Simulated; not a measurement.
The same molecule with X = B, Ga, In. PBE0-D4/def2-TZVP geometries, multiplicity 1. Each molecule was computed in one conformer, which needn't be the lowest.

Elements past krypton have def2 core potentials. Scalar relativity is left out up to krypton.

```tsv
X	molecule	mean X–O bond length / Å	mean X–S bond length / Å	LUMO energy (ωB97M-V/def2-TZVPP) / eV	LUMO energy (B3LYP/def2-TZVPP) / eV	HOMO energy (PBE0/def2-TZVPP) / eV
B	`COB(S)OC`	1.356	1.830	2.22	0.42	-7.39
In	`C[O][In]([SH])[O]C`	1.974	2.362	0.12	-2.07	-7.59
```

Give the row for X = Ga, `C[O][Ga]([SH])[O]C`. (Best estimate.)

The calculation gave: 
```
 X              molecule  mean X–O bond length / Å  mean X–S bond length / Å  LUMO energy (ωB97M-V/def2-TZVPP) / eV  LUMO energy (B3LYP/def2-TZVPP) / eV  HOMO energy (PBE0/def2-TZVPP) / eV
Ga  `C[O][Ga]([SH])[O]C`                     1.771                     2.185                                   1.16                                -1.00                               -7.71
```

From B to In the mean X–O bond length rises at each step, by 0.618 Å in all; the mean X–S bond length rises at each step, by 0.532 Å in all; the LUMO energy (ωB97M-V/def2-TZVPP) falls at each step, by 2.10 eV in all; the LUMO energy (B3LYP/def2-TZVPP) falls at each step, by 2.49 eV in all; the HOMO energy (PBE0/def2-TZVPP) isn't monotonic: highest at B, lowest at Ga. Bonds lengthen as the atom grows down the group.

B3LYP here is the variant with VWN-RPA as its local correlation; programs differ in this.

Positive LUMOs are unbound, so they and the gaps depend on the basis.

Wall-clock times of runs on species here (13 atoms): PBE0-D4/def2-TZVPP single point (3 runs), 2.4 to 2.7 s each; wB97M-V/def2-TZVPP single point (3 runs), 3.4 to 6 s each; B97M-V/def2-TZVPP single point, 4.8 s; PBE0-D4/def2-TZVP relaxation (3 runs), 22 to 92 s each; PBE0-D4/def2-TZVP vibrational analysis, 2.4 min. They ran on one NVIDIA H100 GPU, with 2 threads of AMD EPYC 7R13. The hosts and some GPUs were shared, and the program was a development build.
